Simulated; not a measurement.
Results of a calculation; reference values are marked as such.
Task: Md II, configuration [Rn] 5f13 6d1 (not the ground configuration). Level of theory: scalar-relativistic Kohn-Sham, PBE, spin-polarised, spherical densities, finite nucleus; open shells are filled with parallel spins first (spin-orbit coupling, left out, can overturn this in heavy ions); Fermi nuclear charge, rms radius 5.89 fm (estimated from 0.836 A^(1/3) + 0.57 fm) (a radial shooting solver on a logarithmic mesh with Libxc functionals). Some entries of the table are withheld. Estimate them.

| orbital | occ. | eigenvalue (hartree) | <r> (bohr) |
|---|---|---|---|
| 1s down | 1 | -5373.330 | 0.01181 |
| 1s up | 1 | -5373.330 | 0.01181 |
| 2s up | 1 | -1042.780 | 0.04950 |
| 2s down | 1 | -1042.780 | 0.04950 |
| 2p up | 3 | -834.3229 | 0.04751 |
| 2p down | 3 | -834.3224 | 0.04751 |
| 3s up | 1 | -270.9968 | 0.1281 |
| 3s down | 1 | -270.9915 | 0.1281 |
| 3p up | 3 | -214.3296 | 0.1346 |
| 3p down | 3 | -214.3239 | 0.1346 |
| 3d up | 5 | -172.0713 | 0.1231 |
| 3d down | 5 | -172.0666 | 0.1231 |
| 4s up | 1 | -72.72797 | 0.2748 |
| 4s down | 1 | -72.72447 | 0.2748 |
| 4p up | 3 | -54.29020 | 0.3003 |
| 4p down | 3 | -54.28733 | 0.3003 |
| 4d up | 5 | -38.18552 | 0.3102 |
| 4d down | 5 | -38.18225 | 0.3102 |
| 4f up | 7 | -22.00433 | 0.2995 |
| 4f down | 7 | -21.99917 | 0.2995 |
| 5s up | 1 | -16.90056 | 0.5562 |
| 5s down | 1 | -16.88478 | 0.5560 |
| 5p up | 3 | -10.97290 | 0.6321 |
| 5p down | 3 | -10.95317 | 0.6319 |
| 5d up | 5 | -5.43592 | 0.7293 |
| 5d down | 5 | -5.41352 | 0.7291 |
| 6s up | 1 | -2.50029 | 1.230 |
| 6s down | 1 | -2.47719 | 1.230 |
| 6p up | 3 | -1.16463 | 1.588 |
| 6p down | 3 | -1.14053 | 1.585 |
| 5f up | 7 | -0.43340 | 1.087 |
| 5f down | 6 | -0.40907 | 1.086 |
| 6d up | 1 | (1) | 3.140 |
| 6d down | 0 | (2) | 3.094 |

Result: 
(1) 6d up eigenvalue (hartree): -0.21842
(2) 6d down eigenvalue (hartree): -0.19023

Time and hardware: the run behind this took 0.36 s of wall time on one thread (processor not recorded).
